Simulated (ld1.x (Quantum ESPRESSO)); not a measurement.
**zinc: TM pseudisation with revPBE, scalar-relativistic reference atom.**

Input for ld1.x (Quantum ESPRESSO) 7.5:

```
&input
   title='Zn', zed=30., rel=1, dft='REVPBE', iswitch=3,
   config='[Ar] 3d10 4s1.75 4p0',
   nld=3, rlderiv=2.20, eminld=-3.0, emaxld=5.0, deld=0.02
 /
 &inputp
   pseudotype=2, tm=.true., lloc=-1, rcloc=1.65,
   nlcc=.true.,
   file_pseudopw='Zn.UPF', file_wfcaegen='ae.wfc', file_wfcncgen='nc.wfc', file_beta='beta', file_chi='chi'
 /
3
4S  1  0   1.75   0.00  1.60  1.60  0.0
4P  2  1   0.00   0.00  2.00  2.00  0.0
3D  3  2  10.00   0.00  0.95  0.95  0.0
 &test
   configts(1)='3d10 4s1.75 4p0'
 /
```

Command:

```bash
ld1.x < Zn.in > Zn.out
```

Output (shortened: banner, matrices, multipoles, cross overlaps and the repeated all-electron block are left out):

```
Program LD1 v.7.5
     --------------------------- All-electron run ----------------------------

     Zn
     scalar relativistic calculation

     atomic number is 30.00
     dft =REVPBE   lsd =0 sic =0 latt =0  beta=0.20 tr2=1.0E-14
     Exchange-correlation= REVPBE
                           (   1   4   4   4   0   0   0)
     mesh =1201 r(mesh) =  99.36527 a.u. xmin = -7.00 dx = 0.01250
     1 Ry =  13.60569312 eV, c = 137.03599908

     n l     nl                  e(Ry)          e(Ha)          e(eV)
     1 0     1S 1( 2.00)      -700.3454      -350.1727     -9528.6839
     2 0     2S 1( 2.00)       -85.3055       -42.6527     -1160.6404
     2 1     2P 1( 6.00)       -73.9489       -36.9745     -1006.1266
     3 0     3S 1( 2.00)        -9.6661        -4.8330      -131.5136
     3 1     3P 1( 6.00)        -6.2937        -3.1468       -85.6301
     3 2     3D 1(10.00)        -0.9049        -0.4525       -12.3122
     4 0     4S 1( 1.75)        -0.5713        -0.2857        -7.7731
     4 1     4P 1( 0.00)        -0.1889        -0.0944        -2.5701

     final scf error:  3.8E-15 reached in  42 iterations

     Etot =   -3592.222238 Ry,   -1796.111119 Ha,  -48874.673399 eV

     Ekin =    3649.437785 Ry,    1824.718893 Ha,   49653.130576 eV
     Encl =   -8651.082425 Ry,   -4325.541212 Ha, -117703.972652 eV
     Eh   =    1552.667522 Ry,     776.333761 Ha,   21125.117825 eV
     Exc  =    -143.245120 Ry,     -71.622560 Ha,   -1948.949148 eV

     normalization and overlap integrals

     s(1S/1S) =  1.000000  <r> =   0.0503  <r2> =    0.0034  r(max) =   0.0329
     s(2S/2S) =  1.000000  <r> =   0.2261  <r2> =    0.0603  r(max) =   0.1894
     s(2P/2P) =  1.000000  <r> =   0.1983  <r2> =    0.0482  r(max) =   0.1513
     s(3S/3S) =  1.000000  <r> =   0.6810  <r2> =    0.5360  r(max) =   0.5908
     s(3P/3P) =  1.000000  <r> =   0.7133  <r2> =    0.6015  r(max) =   0.5908
     s(3D/3D) =  1.000000  <r> =   0.9077  <r2> =    1.1174  r(max) =   0.5691
     s(4S/4S) =  1.000000  <r> =   2.5865  <r2> =    7.8285  r(max) =   2.0623
     s(4P/4P) =  1.000000  <r> =   3.9234  <r2> =   18.5882  r(max) =   2.8901

     ------------------------ End of All-electron run ------------------------

     --------------------- Generating NC pseudopotential ---------------------

      Generating local potential from pseudized AE potential:
      Matching radius rcloc =   1.6500

      Local pseudo, rcloc= 1.647 Estimated cut-off energy=     9.01 Ry

      Computing core charge for nlcc:

       r > 0.33 : true rho core
       r < 0.33 : rho core = a sin(br)/r    a=  58.09  b=   7.23

      Integrated core pseudo-charge :  11.01

      Wfc   4S  rcut= 1.606  Using Troullier-Martins method

      Wfc   4P  rcut= 2.011  Using Troullier-Martins method

      Wfc   3D  rcut= 0.950  Using Troullier-Martins method

     ------------------- End of pseudopotential generation -------------------

     Computing logarithmic derivative in   2.20907
     Computing logarithmic derivative in   2.20907
     Computing the partial wave expansion
     R is outside the sphere for l=    0 j= 0.00
     R is outside the sphere for l=    1 j= 0.00
     R is outside the sphere for l=    2 j= 0.00

     ---------------------- Testing the pseudopotential ----------------------

     Zn
     scalar relativistic calculation

     atomic number is 30.00   valence charge is 12.00
     dft =REVPBE   lsd =0 sic =0 latt =0  beta=0.20 tr2=1.0E-14
     mesh =1201 r(mesh) =  99.36527 xmin = -7.00 dx = 0.01250

     n l     nl             e AE (Ry)        e PS (Ry)    De AE-PS (Ry)
     3 2     3D   1(10.00)       -0.90493       -0.90494        0.00001
     1 0     4S   1( 1.75)       -0.57132       -0.57131       -0.00000
     2 1     4P   1( 0.00)       -0.18890       -0.18890       -0.00000

     eps = 1.5E-16  iter =  8

     Etot =   -3592.222238 Ry,   -1796.111119 Ha,  -48874.673399 eV
     Etotps =  -155.655954 Ry,     -77.827977 Ha,   -2117.807142 eV

     Ekin =     194.524908 Ry,      97.262454 Ha,    2646.646208 eV
     Encl =    -277.784574 Ry,    -138.892287 Ha,   -3779.451668 eV
     Ehrt =     119.465832 Ry,      59.732916 Ha,    1625.415447 eV
     Ecxc =     -55.503568 Ry,     -27.751784 Ha,    -755.164515 eV
     (Ecc =     -28.972837 Ry,     -14.486419 Ha,    -394.195529 eV)
     Epseu=    -136.358552 Ry,     -68.179276 Ha,   -1855.252615 eV

     ---------------------- End of pseudopotential test ----------------------
```

Generation and configuration tests took about 4 s on one core of a shared server CPU.

Transferability test of the new file with ld1.x, input:

```
&input
   title='Zn', zed=30., rel=1, dft='REVPBE', iswitch=2,
   config='[Ar] 3d10 4s1.75 4p0'
 /
 &test
   file_pseudo='Zn.UPF', nconf=8,
   configts(1)='3d10 4s1.75 4p0',
   configts(2)='3d10 4s2 4p0',
   configts(3)='3d10 4s1 4p0',
   configts(4)='3d10 4s0 4p0',
   configts(5)='3d9 4s0 4p0',
   configts(6)='3d8 4s0 4p0',
   configts(7)='3d9 4s2 4p1',
   configts(8)='3d9 4s2 4p0'
 /
```

```bash
ld1.x < Zn.test.in > Zn.test.out
```

Pseudopotential blocks of its output, shortened (energy terms left out; the distinct warnings before each block abridged to one line each):

```
     ---------------------- Testing the pseudopotential ----------------------

     n l     nl             e AE (Ry)        e PS (Ry)    De AE-PS (Ry)
     3 2     3D   1(10.00)       -0.90493       -0.90494        0.00001
     1 0     4S   1( 1.75)       -0.57132       -0.57131       -0.00000
     2 1     4P   1( 0.00)       -0.18890       -0.18890       -0.00000

     eps = 3.1E-15  iter =  8

     Etot =   -3592.222238 Ry,   -1796.111119 Ha,  -48874.673399 eV
     Etotps =  -155.655953 Ry,     -77.827977 Ha,   -2117.807134 eV

     ---------------------- End of pseudopotential test ----------------------

          ---------------------- Testing the pseudopotential ----------------------

     n l     nl             e AE (Ry)        e PS (Ry)    De AE-PS (Ry)
     3 2     3D   1(10.00)       -0.74063       -0.74194        0.00131
     1 0     4S   1( 2.00)       -0.43343       -0.43333       -0.00010
     2 1     4P   1( 0.00)       -0.07998       -0.07996       -0.00002

     eps = 8.1E-15  iter = 10

     Etot =   -3592.347687 Ry,   -1796.173844 Ha,  -48876.380221 eV
     Etotps =  -155.781403 Ry,     -77.890701 Ha,   -2119.513960 eV
     dEtot_ae =      -0.125449 Ry
     dEtot_ps =      -0.125449 Ry,   Delta E=       0.000000 Ry

     ---------------------- End of pseudopotential test ----------------------

          ---------------------- Testing the pseudopotential ----------------------

     n l     nl             e AE (Ry)        e PS (Ry)    De AE-PS (Ry)
     3 2     3D   1(10.00)       -1.44533       -1.44099       -0.00433
     1 0     4S   1( 1.00)       -1.01775       -1.01879        0.00103
     2 1     4P   1( 0.00)       -0.56443       -0.56513        0.00071

     eps = 2.5E-16  iter =  9

     Etot =   -3591.629210 Ry,   -1795.814605 Ha,  -48866.604841 eV
     Etotps =  -155.062557 Ry,     -77.531279 Ha,   -2109.733570 eV
     dEtot_ae =       0.593028 Ry
     dEtot_ps =       0.593396 Ry,   Delta E=      -0.000368 Ry

     ---------------------- End of pseudopotential test ----------------------

          BEWARE! Errors in PS-KS equations
     ---------------------- Testing the pseudopotential ----------------------

     n l     nl             e AE (Ry)        e PS (Ry)    De AE-PS (Ry)
     3 2     3D   1(10.00)       -2.25841       -2.25009       -0.00832  !
     1 0     4S   1( 0.00)       -1.68067       -1.68603        0.00536  !
     2 1     4P   1( 0.00)       -1.14701       -1.15168        0.00466

     eps = 7.2E-17  iter =  9

     Etot =   -3590.286816 Ry,   -1795.143408 Ha,  -48848.340648 eV
     Etotps =  -153.717183 Ry,     -76.858591 Ha,   -2091.428816 eV
     dEtot_ae =       1.935422 Ry
     dEtot_ps =       1.938771 Ry,   Delta E=      -0.003349 Ry

     ---------------------- End of pseudopotential test ----------------------

          ---------------------- Testing the pseudopotential ----------------------

     n l     nl             e AE (Ry)        e PS (Ry)    De AE-PS (Ry)
     3 2     3D   1( 9.00)       -3.71900       -3.75256        0.03356  !
     1 0     4S   1( 0.00)       -2.60256       -2.62197        0.01941  !
     2 1     4P   1( 0.00)       -1.95518       -1.96279        0.00761  !

     eps = 6.7E-15  iter = 15

     Etot =   -3587.316735 Ry,   -1793.658368 Ha,  -48807.930638 eV
     Etotps =  -150.737530 Ry,     -75.368765 Ha,   -2050.888575 eV
     dEtot_ae =       4.905502 Ry
     dEtot_ps =       4.918423 Ry,   Delta E=      -0.012921 Ry

     ---------------------- End of pseudopotential test ----------------------

          Warning: n=3, l=2 expected 0 nodes, found 1
     ---------------------- Testing the pseudopotential ----------------------

     n l     nl             e AE (Ry)        e PS (Ry)    De AE-PS (Ry)
     3 2     3D   1( 8.00)       -5.38322       -5.49809        0.11488  !
     1 0     4S   1( 0.00)       -3.63280       -3.78345        0.15065  !
     2 1     4P   1( 0.00)       -2.88324       -2.91774        0.03450  !

     eps = 6.3E-15  iter =  9

     Etot =   -3582.781721 Ry,   -1791.390860 Ha,  -48746.228620 eV
     Etotps =  -146.131051 Ry,     -73.065525 Ha,   -1988.214235 eV
     dEtot_ae =       9.440517 Ry
     dEtot_ps =       9.524902 Ry,   Delta E=      -0.084385 Ry

     ---------------------- End of pseudopotential test ----------------------

          ---------------------- Testing the pseudopotential ----------------------

     n l     nl             e AE (Ry)        e PS (Ry)    De AE-PS (Ry)
     3 2     3D   1( 9.00)       -1.33393       -1.36376        0.02983  !
     1 0     4S   1( 2.00)       -0.63165       -0.62808       -0.00357
     2 1     4P   1( 1.00)       -0.18720       -0.18406       -0.00314

     eps = 7.4E-15  iter = 15

     Etot =   -3591.448144 Ry,   -1795.724072 Ha,  -48864.141320 eV
     Etotps =  -154.865915 Ry,     -77.432958 Ha,   -2107.058121 eV
     dEtot_ae =       0.774094 Ry
     dEtot_ps =       0.790038 Ry,   Delta E=      -0.015944 Ry

     ---------------------- End of pseudopotential test ----------------------

          ---------------------- Testing the pseudopotential ----------------------

     n l     nl             e AE (Ry)        e PS (Ry)    De AE-PS (Ry)
     3 2     3D   1( 9.00)       -1.92901       -1.94715        0.01814  !
     1 0     4S   1( 2.00)       -1.16049       -1.15358       -0.00692  !
     2 1     4P   1( 0.00)       -0.65409       -0.64676       -0.00733  !

     eps = 8.5E-15  iter = 11

     Etot =   -3591.036911 Ry,   -1795.518456 Ha,  -48858.546207 eV
     Etotps =  -154.459978 Ry,     -77.229989 Ha,   -2101.535058 eV
     dEtot_ae =       1.185327 Ry
     dEtot_ps =       1.195975 Ry,   Delta E=      -0.010649 Ry

     ---------------------- End of pseudopotential test ----------------------
```
